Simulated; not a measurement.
Reactions of FGaH$_{4}$Si (`F[SiH2][GaH2]`).

Calculated with an electronic-structure code (gas phase, PBE0-D4/def2-TZVP geometries, no zero-point term in ΔE). CBS: MP2 limit from def2 TZ/QZ plus the TZ coupled-cluster correction, frozen cores. This one scheme is used for every species. Functionals use def2-TZVPP. B3LYP here is the variant with VWN-RPA as its local correlation; programs differ in this. For Ga outer-core shells are correlated without core-valence functions, which leaves a few kJ/mol of doubt a bond. Scalar relativity is left out up to krypton. One conformer a species, not always the lowest. Close contacts that the SMILES don't draw, and that count in the energies: Ga···Cl 2.76 Å in `ClC[SiH2][GaH2]`.

```json
{"reaction": "`F[SiH2][GaH2]` + `CC[SiH](O)O` → `O[SiH](O)C[SiH2]F` + `[CH3][GaH2]`", "CCSD(T)/CBS(def2) (eV)": "?"}
{"reaction": "`F[SiH2][GaH2]` + `O[SiH2]O[SiH2]S` → `O[SiH2]O[SiH2]F` + `S[SiH2][GaH2]`", "CCSD(T)/CBS(def2) (eV)": "-0.23"}
{"reaction": "`F[SiH2][GaH2]` + `[SiH3][O][ZnH]` → `F[SiH2][O][ZnH]` + `[SiH3][GaH2]`", "CCSD(T)/CBS(def2) (eV)": "-0.50"}
{"reaction": "`F[SiH2][GaH2]` + `O[SiH2]O` → `O[SiH2]O[SiH2]F` + `[GaH3]`", "CCSD(T)/CBS(def2) (eV)": "-1.26"}
{"reaction": "`F[SiH2][GaH2]` + `[SiH3][SiH3]` → `[SiH3][SiH2][GaH2]` + `F[SiH3]`", "CCSD(T)/CBS(def2) (eV)": "-0.22"}
{"reaction": "`F[SiH2][GaH2]` + `[CH3][AlH2]` → `F[SiH2][CH2][AlH2]` + `[GaH3]`", "CCSD(T)/CBS(def2) (eV)": "?"}
{"reaction": "`F[SiH2][GaH2]` + `CCCCl` → `ClC[SiH2][GaH2]` + `CCF`", "CCSD(T)/CBS(def2) (eV)": "1.71"}
```

Problem. Fill in the missing values. (Best estimate.)

Solution. Computed: `F[SiH2][GaH2]` + `CC[SiH](O)O` → `O[SiH](O)C[SiH2]F` + `[CH3][GaH2]`: -0.67 eV; `F[SiH2][GaH2]` + `[CH3][AlH2]` → `F[SiH2][CH2][AlH2]` + `[GaH3]`: -0.17 eV.

Largest T1 diagnostic: 0.016, for `[SiH3][O][ZnH]`.

Wall-clock times of runs on species here (4 to 13 atoms): PBE0-D4/def2-TZVPP single point (20 runs), 0.55 to 16 s each on 2 to 4 threads, plus one NVIDIA H100 GPU for one of the runs; PBE0-D4/def2-TZVP vibrational analysis (19 runs), 7.5 s to 5.7 min each on 2 to 4 threads. They ran on various AMD EPYC, Arm Neoverse and Intel Xeon processors (where recorded). Some hosts and some GPUs were shared with other jobs. The program was a development build.
